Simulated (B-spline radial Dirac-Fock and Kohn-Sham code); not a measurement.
## 2p3/2 emission of Md

System: atomic mendelevium in the configuration 1s2 2s2 2p6 3s2 3p6 3d10 4s2 4p6 4d10 4f14 5s2 5p6 5d10 5f13 6s2 6p6 6d2 (not the ground configuration).

The run's input, task.json:

```json
{"items": [{
  "Z": 101,
  "q": 0,
  "cfg": [[1, 0, 2], [2, 0, 2], [2, 1, 6], [3, 0, 2], [3, 1, 6], [3, 2, 10], [4, 0, 2], [4, 1, 6], [4, 2, 10], [4, 3, 14], [5, 0, 2], [5, 1, 6], [5, 2, 10], [5, 3, 13], [6, 0, 2], [6, 1, 6], [6, 2, 2]],
  "A": 258,
  "rrms": 5.8921,
  "do": ["binding", "quiet", "decay"],
  "holes": ["K", "L1", "L2", "L3", "M1", "M2", "M3", "M4", "M5", "N1", "N2", "N3", "N4", "N5", "N6", "N7"]
}]}
```

Command: `python xray_run.py task.json out`

These are calculated numbers from a B-spline atomic structure program; the model is one-electron (LDA, Dirac) transition rates at Dirac-Fock energies.

| line | multipole | energy (eV) | rate (s⁻¹) | share (%) |
| --- | --- | --- | --- | --- |
| L3-M1 | E1 | 13909.0 | 4.34e+14 | 5.16 |
| L3-M2 | E2 | 14346.5 | 5.81e+12 | 0.0692 |
| L3-M3 | E2 | 15793.0 | 5.39e+12 | 0.0642 |
| L3-M4 | E1 | 16463.9 | 6.29e+14 | 7.49 |
| L3-M5 | E1 | 16736.6 | 5.52e+15 | 65.7 |
| L3-N1 | E1 | 19325.5 | 1.13e+14 | 1.34 |
| L3-N4 | E1 | 20245.6 | 1.31e+14 | 1.56 |
| L3-N5 | E1 | 20315.8 | 1.21e+15 | 14.5 |
| L3-N6 | E2 | – | 2.39e+12 | 0.0284 |
| L3-N7 | E2 | – | 1.30e+13 | 0.155 |
| L3-O1 | E1 | 20880.2 | 3.12e+13 | 0.371 |
| L3-O4 | E1 | 21194.9 | 2.81e+13 | 0.334 |
| L3-O5 | E1 | 21210.1 | 2.60e+14 | 3.10 |
| L3-P1 | E1 | 21289.5 | 6.21e+12 | 0.0739 |
| L3-O7 | E2 | 21352.1 | 1.68e+12 | 0.0201 |
| L3-P5 | E1 | 21355.9 | 2.30e+12 | 0.0274 |

The listed lines hold 100.0 % of the radiative rate. A dash stands for an energy that rests on an unreliable hole state. The radiative width is 5.53 eV in the length form and 5.61 eV in the velocity form; the two differ because the transition energies are not eigenvalue differences of the potential that gave the orbitals.
